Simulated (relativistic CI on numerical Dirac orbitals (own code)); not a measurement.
# Inner-shell lines of Pt LIV

Method of calculation: Dirac-Coulomb-Breit CI, separate exchange-only KLI orbitals for each configuration, model QED, unscaled Slater integrals (own radial code, finite nucleus).

Configuration list (outside the closed core 1s2 2p6 3s2 3p6): 2s²3d⁷, 2s3d⁷4p. Levels of other configurations are missing.

The table holds the strongest lines. The upper levels have an inner-shell vacancy. Auger decay, open to those above the ionisation limit, is not computed, and radiative decays to configurations outside the model are missing too. Absolute energies can be off by a few tenths of a per cent, so close lines can change order. LS names give the leading component, which can be well under half, for lower levels too. Brackets number the levels in order of energy.

```tsv
λ (Å)	Upper	Lower	A (s⁻¹)	gA (s⁻¹)
0.883091	2s3d⁷4p ⁴G°11/2 [21]	2s²3d⁷ ⁴F9/2 [1]	1.41e+14	1.69e+15
0.882828	2s3d⁷4p ⁴D°7/2 [27]	2s²3d⁷ ²D5/2 [3]	1.41e+14	1.12e+15
0.882638	2s3d⁷4p ⁴G°11/2 [35]	2s²3d⁷ ⁴F9/2 [5]	1.33e+14	1.59e+15
0.882634	2s3d⁷4p ⁶G°9/2 [33]	2s²3d⁷ ⁴F7/2 [4]	1.16e+14	1.16e+15
0.882593	2s3d⁷4p ²I°13/2 [40]	2s²3d⁷ ²H11/2 [9]	1.46e+14	2.04e+15
0.882273	2s3d⁷4p ²G°9/2 [50]	2s²3d⁷ ²F7/2 [10]	1.17e+14	1.17e+15
0.882061	2s3d⁷4p ⁴G°7/2 [92]	2s²3d⁷ ⁴F5/2 [13]	1.22e+14	9.77e+14
0.882052	2s3d⁷4p ²F°7/2 [110]	2s²3d⁷ ²D5/2 [18]	1.40e+14	1.12e+15
0.882001	2s3d⁷4p ²I°11/2 [97]	2s²3d⁷ ²H9/2 [15]	1.44e+14	1.73e+15
0.881823	2s3d⁷4p ²F°7/2 [22]	2s²3d⁷ ⁴F9/2 [1]	1.39e+14	1.11e+15
0.881767	2s3d⁷4p ²G°9/2 [100]	2s²3d⁷ ²H9/2 [15]	1.03e+14	1.03e+15
0.881613	2s3d⁷4p ²G°7/2 [103]	2s²3d⁷ ²G7/2 [17]	1.09e+14	8.75e+14
0.881531	2s3d⁷4p ²G°9/2 [57]	2s²3d⁷ ²H11/2 [9]	1.27e+14	1.27e+15
0.873605	2s3d⁷4p ⁴F°9/2 [68]	2s²3d⁷ ⁴F9/2 [1]	1.20e+14	1.20e+15
0.873563	2s3d⁷4p ⁴D°7/2 [69]	2s²3d⁷ ⁴F9/2 [1]	1.55e+14	1.24e+15
0.873308	2s3d⁷4p ⁴F°9/2 [123]	2s²3d⁷ ⁴F9/2 [5]	1.00e+14	1.00e+15
0.873184	2s3d⁷4p ²G°9/2 [134]	2s²3d⁷ ²H11/2 [9]	1.21e+14	1.21e+15
0.873167	2s3d⁷4p ²H°11/2 [135]	2s²3d⁷ ²H11/2 [9]	8.03e+13	9.64e+14
0.873154	2s3d⁷4p ⁴D°7/2 [124]	2s²3d⁷ ⁴F9/2 [5]	1.39e+14	1.11e+15
0.873112	2s3d⁷4p ⁴G°9/2 [115]	2s²3d⁷ ⁴F7/2 [4]	8.96e+13	8.96e+14
0.873063	2s3d⁷4p ²G°9/2 [149]	2s²3d⁷ ²F7/2 [10]	9.19e+13	9.19e+14
0.872771	2s3d⁷4p ²F°7/2 [86]	2s²3d⁷ ²D5/2 [3]	1.27e+14	1.02e+15
0.872744	2s3d⁷4p ⁴G°7/2 [188]	2s²3d⁷ ⁴F5/2 [13]	1.35e+14	1.08e+15
0.872689	2s3d⁷4p ²G°9/2 [200]	2s²3d⁷ ²H9/2 [15]	1.36e+14	1.36e+15
0.872657	2s3d⁷4p ²G°7/2 [201]	2s²3d⁷ ²H9/2 [15]	1.64e+14	1.31e+15
0.872653	2s3d⁷4p ⁴D°7/2 [221]	2s²3d⁷ ²D5/2 [18]	1.14e+14	9.08e+14
0.872605	2s3d⁷4p ⁴G°11/2 [71]	2s²3d⁷ ⁴F9/2 [1]	1.43e+14	1.71e+15
0.87259	2s3d⁷4p ²I°13/2 [147]	2s²3d⁷ ²H11/2 [9]	1.40e+14	1.96e+15
0.872578	2s3d⁷4p ²H°11/2 [202]	2s²3d⁷ ²H9/2 [15]	1.33e+14	1.60e+15
0.872455	2s3d⁷4p ²G°9/2 [208]	2s²3d⁷ ²G7/2 [17]	1.49e+14	1.49e+15
0.872441	2s3d⁷4p ⁴G°11/2 [140]	2s²3d⁷ ⁴F9/2 [5]	8.75e+13	1.05e+15
0.872391	2s3d⁷4p ²G°9/2 [167]	2s²3d⁷ ²F7/2 [10]	9.09e+13	9.09e+14
0.872289	2s3d⁷4p ²G°7/2 [213]	2s²3d⁷ ²G7/2 [17]	1.13e+14	9.03e+14
0.872279	2s3d⁷4p ²H°11/2 [156]	2s²3d⁷ ²H11/2 [9]	8.23e+13	9.88e+14
0.872259	2s3d⁷4p ²F°5/2 [229]	2s²3d⁷ ²D3/2 [19]	1.93e+14	1.16e+15
```

Run time: the run behind this took 0.33 s on one thread (processor not recorded).
